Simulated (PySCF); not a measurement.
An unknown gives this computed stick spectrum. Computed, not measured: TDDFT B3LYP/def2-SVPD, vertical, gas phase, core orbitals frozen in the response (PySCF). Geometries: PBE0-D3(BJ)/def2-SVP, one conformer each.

| state | E (eV) | λ (nm) | f |
| --- | --- | --- | --- |
| S1 | 5.08 | 244.2 | 0.0010 |
| S2 | 5.11 | 242.7 | 0.0046 |
| S3 | 5.50 | 225.6 | 0.0050 |
| S4 | 5.54 | 223.9 | 0.012 |
| S5 | 6.34 | 195.5 | 0.0035 |
| S6 | 6.35 | 195.3 | 0.0048 |
| S7 | 6.60 | 187.9 | 0.0002 |
| S8 | 6.65 | 186.6 | 0.032 |
| S9 | 6.72 | 184.5 | 0.013 |
| S10 | 6.75 | 183.6 | 0.0045 |

Problem. Which structure fits?
A. `C[C@@H](C([SiH3])[SiH3])F`
B. `FC[SiH2]CC[SiH3]`
C. `C1CS[SiH2]S1`
D. `CC([SiH3])([SiH3])CF`
E. `C[SiH2][C@H](F)C[SiH3]`

Solution. C. Its S1, at 5.08 eV, is the lowest among the candidates; the nearest of the others has S1 at 6.87 eV. S1 is HOMO→LUMO (96%). Löwdin shares by element: HOMO (one of a set within 0.03 eV) sulfur 75%, silicon 8%, carbon 8% or more; LUMO sulfur 56%, silicon 17%, carbon 9% or more (atoms not listed hold the other 19%). At the same level the other candidates give, for their lowest levels:
- `FC[SiH2]CC[SiH3]`: 6.87 eV (f 0.000); 7.15 eV (f 0.055); 7.43 eV (f 0.035); 7.75 eV (f 0.029); 7.79 eV (f 0.096); T1 6.61 eV; HOMO -7.75, LUMO 0.01 eV
- `C[C@H](F)C([SiH3])[SiH3]`: 7.58 eV (f 0.005); 7.86 eV (f 0.004); 8.06 eV (f 0.060); 8.09 eV (f 0.127); 8.24 eV (f 0.012); T1 7.29 eV; HOMO -8.49, LUMO -0.01 eV
- `CC([SiH3])([SiH3])CF`: 7.04 eV (f 0.000); 7.20 eV (f 0.000); 7.51 eV (f 0.017); 7.57 eV (f 0.265); 7.99 eV (f 0.044); T1 6.76 eV; HOMO -7.90, LUMO 0.02 eV
- `C[SiH2][C@H](F)C[SiH3]`: 6.90 eV (f 0.006); 7.29 eV (f 0.008); 7.44 eV (f 0.137); 7.67 eV (f 0.035); 7.97 eV (f 0.093); T1 6.67 eV; HOMO -7.78, LUMO 0.01 eV
Triplets come from the Tamm–Dancoff approximation.

Cost: 5 timed runs behind this (TDDFT B3LYP/def2-SVPD; inputs of 11 to 17 atoms) took 30 s to 4.9 min of wall time each (median 2.1 min), on one thread of Arm Neoverse V2 (where recorded). Some hosts were shared with other jobs, which can slow a run.
